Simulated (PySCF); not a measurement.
Cu(CO)(CF3), C₂CuF₃O (singlet state).
SMILES: `[O+]#[C-]->[Cu][C](F)(F)F`

The closed-shell ground state was solved at several levels (PySCF, density fitting, gas phase, non-relativistic). Geometry: PBE0-D3(BJ)/def2-SVP; no solvent, vibrations or thermal averaging.

| level | basis functions | total energy (Eh) | HOMO (eV) | LUMO (eV) | gap (eV) | dipole (D) |
| --- | --- | --- | --- | --- | --- | --- |
| PBE/pcSseg-1 (pcSseg-2 on Cu) | 175 | -2090.8468 | -6.05 | -3.75 | 2.30 | 5.22 |
| B3LYP/pcSseg-1 (pcSseg-2 on Cu) | 175 | -2091.5636 | -7.13 | -3.10 | 4.03 | 5.90 |
| PBE0/pcSseg-1 (pcSseg-2 on Cu) | 175 | -2090.8085 | -7.29 | -2.84 | 4.45 | 6.01 |
| PBE/pcJ-1 (pcSseg-1 on Cu) | 207 | -2090.6669 | -5.97 | -3.70 | 2.27 | 5.26 |

(1) What might wB97X-D/def2-SVPD (166 basis functions) give for the same quantities?

(2) Over all these levels, which gives the widest orbital gap and which the narrowest?

(3) In the pcSseg-1 (pcSseg-2 on Cu) basis, how does the gap go with the fixed share of exact exchange?

(4) How far do the dipole and the HOMO energy spread over the levels?

## Answers

(1) Total energy -2090.8581 Eh, HOMO -9.27 eV, LUMO -1.21 eV, gap 8.06 eV, dipole 6.42 D.

(2) wB97X-D/def2-SVPD (range-separated hybrid) has the widest, 8.06 eV, and PBE/pcJ-1 (pcSseg-1 on Cu) (GGA) the narrowest, 2.27 eV. Functional and basis both differ between the two, so the spread mixes both effects.

(3) PBE (0 %) 2.30 eV; B3LYP (20 %) 4.03 eV; PBE0 (25 %) 4.45 eV. Each rise in the share widens the gap here.

(4) The dipole runs from 5.22 to 6.42 D (mean 5.76 D) and the HOMO from -9.27 to -5.97 eV.

The pairwise dispersion term of wB97X-D wasn't added to the energies; at a given geometry it leaves orbitals and properties as they are.

Wall-clock times with 7 atoms in the input: B3LYP/pcSseg-1 Cu:pcSseg-2 NMR shielding, 36 s; PBE/pcSseg-1 Cu:pcSseg-2 NMR shielding, 47 s; PBE0/pcSseg-1 Cu:pcSseg-2 NMR shielding, 52 s; PBE/pcJ-1 Cu:pcSseg-1 indirect spin-spin coupling, 58 s; TDDFT wB97X-D/def2-SVPD, 62 s. They ran on one thread of Arm Neoverse N1. Each time covers all that its run computed. The hosts were shared with other jobs, which can slow a run.
